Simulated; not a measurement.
A geometry relaxed with B3LYP-D3(BJ)/def2-TZVPD, charge -1, multiplicity 3:

```xyz
9

C     -1.4162    -0.0959     0.0050
B      0.0089    -0.5973    -0.4842
C      1.4175     0.0104    -0.0741
H     -2.2421    -0.6769    -0.4185
H     -1.5389    -0.1477     1.1082
H     -1.6180     0.9637    -0.2625
H      1.5241     1.0816    -0.3501
H      2.2597    -0.5080    -0.5442
H      1.6050    -0.0299     1.0204
```

Problem. Write the SMILES and the bond lengths and angles.

Solution. `C[B-]C`
Bonds (Å): C1–B2 1.588, C1–H4 1.095, C1–H5 1.111, C1–H6 1.111, B2–C3 1.588, C3–H7 1.111, C3–H8 1.095, C3–H9 1.111. Bond angles (°): B2–C1–H4 113.0, B2–C1–H5 113.0, B2–C1–H6 112.9, H4–C1–H5 106.0, H4–C1–H6 106.0, H5–C1–H6 105.3, C1–B2–C3 126.6, B2–C3–H7 112.9, B2–C3–H8 113.0, B2–C3–H9 113.0, H7–C3–H8 106.0, H7–C3–H9 105.3, H8–C3–H9 106.0.
